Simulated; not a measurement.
Neutral gallium, 31 electrons, occupied as [Ar] 3d10 4s1 4p1 4f1 (not the ground configuration). All-electron calculation, non-relativistic Kohn-Sham, Wu-Cohen GGA, spin-polarised, spherical densities, point nucleus; open shells are filled with parallel spins first. Program: a radial shooting solver on a logarithmic mesh with Libxc functionals.

Normalised radial functions P(r) = r R(r), r in bohr:

r,3p down,5s up
0.003112,0.0030,0.0123
0.005111,0.0079,0.0190
0.008326,0.0199,0.0278
0.01367,0.0495,0.0380
0.02245,0.1164,0.0451
0.03658,0.2483,0.0391
0.06006,0.4642,0.0069
0.09784,0.6705,-0.0485
0.1607,0.5682,-0.0771
0.2638,-0.1733,0.0006
0.4298,-1.1097,0.1187
0.7058,-1.2033,0.0551
1.159,-0.5357,-0.1731
1.888,-0.0917,-0.2109
3.101,-0.0038,0.1397
5.051,0.0000,0.4492
8.295,0.0000,0.2995
13.62,0.0000,0.0700
22.19,0.0000,0.0032
36.44,0.0000,0.0000

3p down: eigenvalue -105.66 eV, 1 radial node at r = 0.242 bohr, <r> = 0.683 bohr, 90 % of the charge inside 1.05 bohr. 5s up (empty): eigenvalue -2.842 eV, 4 radial nodes at r = 0.0643, 0.263, 0.803, 2.65 bohr, <r> = 6.28 bohr, 90 % of the charge inside 9.36 bohr.

Timing: the run behind this needed 0.26 s of wall time on one thread (processor not recorded).
